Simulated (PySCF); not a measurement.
C₆H₁₄OSi.
Numbering: `[CH3:1][C:2](=[O:3])[SiH2:4][C:5]([CH3:6])([CH3:7])[CH3:8]` (hydrogens: H9, H10, H11 on C1; H12, H13 on Si4; H14, H15, H16 on C6; H17, H18, H19 on C7; H20, H21, H22 on C8)

All values: PBE0/pcSseg-1 (PySCF, non-relativistic), on one gas-phase PBE0-D3(BJ)/def2-SVP geometry that isn't relaxed in the solvent. The solvent is an IEF-PCM continuum (van der Waals radii × 1.2). Specific hydrogen bonds and non-electrostatic terms are outside this model.

Gas phase at PBE0/pcSseg-1: HOMO -6.76 eV, LUMO -1.06 eV, dipole 1.83 D.

Question: What does the continuum do to the energy, the frontier levels and the dipole at PBE0/pcSseg-1 in benzene and chloroform?

Answer: 
| solvent | ε | E(solvent) − E(gas) (kcal/mol) | polarisation term (kcal/mol) | distortion of the solute (kcal/mol) | HOMO (eV) | LUMO (eV) | dipole (D) |
| --- | --- | --- | --- | --- | --- | --- | --- |
| benzene | 2.271 | -1.62 | -1.75 | 0.13 | -6.75 | -1.02 | 2.15 |
| chloroform | 4.711 | -2.60 | -2.94 | 0.34 | -6.76 | -1.02 | 2.38 |

The polarisation term is half the interaction of the solute with the surface charges that it induces; the rest is the cost of distorting the solute's density. The sum is the electrostatic part of solvation alone. From benzene to chloroform the lowering changes by a factor 1.60, Onsager's factor (ε − 1)/(2ε + 1) by 1.55 and ε itself by 2.1.

Question: Which radius a makes the point-dipole formula ΔE = −[(ε − 1)/(2ε + 1)]·μ²/a³ give the value in chloroform, with the gas-phase dipole?

Answer: μ = 0.721 au and |ΔE| = 0.00414 Eh give a = 1.88 Å; the farthest nucleus lies 4.23 Å from the centroid of the nuclei, so such a sphere wouldn't even hold the nuclei. The formula assumes a rigid point dipole at the centre of a sphere.

Question: Which Hirshfeld charges (PBE0/pcSseg-1) respond most in benzene (means over atoms taken as equivalent)?

Answer: 
| atoms | environment | gas (e) | solvent (e) | change |
| --- | --- | --- | --- | --- |
| O3 | carbonyl oxygen | -0.204 | -0.219 | -0.015 |
| C2 | carbonyl carbon | +0.092 | +0.095 | +0.003 |
| Si4 | SiH2 silicon | +0.314 | +0.317 | +0.003 |
| H9/H10/H11 | methyl hydrogen | +0.053 | +0.056 | +0.003 |
| C1 | methyl carbon next to a carbonyl | -0.124 | -0.123 | +0.001 |
| C6/C7/C8 | methyl carbon | -0.118 | -0.118 | 0.000 |
| H12/H13 | Si–H hydrogen | -0.080 | -0.079 | +0.001 |
| C5 | sp3 carbon bound to silicon | -0.053 | -0.053 | 0.000 |
| H14 (×9) | methyl hydrogen | +0.036 | +0.036 | 0.000 |

Question: Which Mayer bond orders change most in benzene?

Answer: 
```
  bond  length (Å)    gas  solvent  change
 C2–O3       1.213  1.934    1.917  -0.017
 C1–C2       1.507  0.991    0.999  +0.008
 C1–H9       1.102  0.941    0.938  -0.003
C1–H10       1.103  0.941    0.938  -0.003
C2–Si4       1.948  0.792    0.791  -0.001
C6–H14       1.105  0.960    0.959  -0.001
C6–H15       1.102  0.960    0.959  -0.001
C6–H16       1.102  0.960    0.959  -0.001
```

Time: 79 s; peak memory 1.3 GiB. Hardware: an Arm Neoverse N1 with one thread, shared host with 64 logical CPUs at a one-minute load of 60. This is the whole shielding run at PBE0/pcSseg-1 in chloroform, SCF included.

The values belong to the conformer `[CH3:1][C:2](=[O:3])[SiH2:4][C:5]([CH3:6])([CH3:7])[CH3:8]`: C1–C2–Si4–C5 176°, C2–Si4–C5–C6 180°.
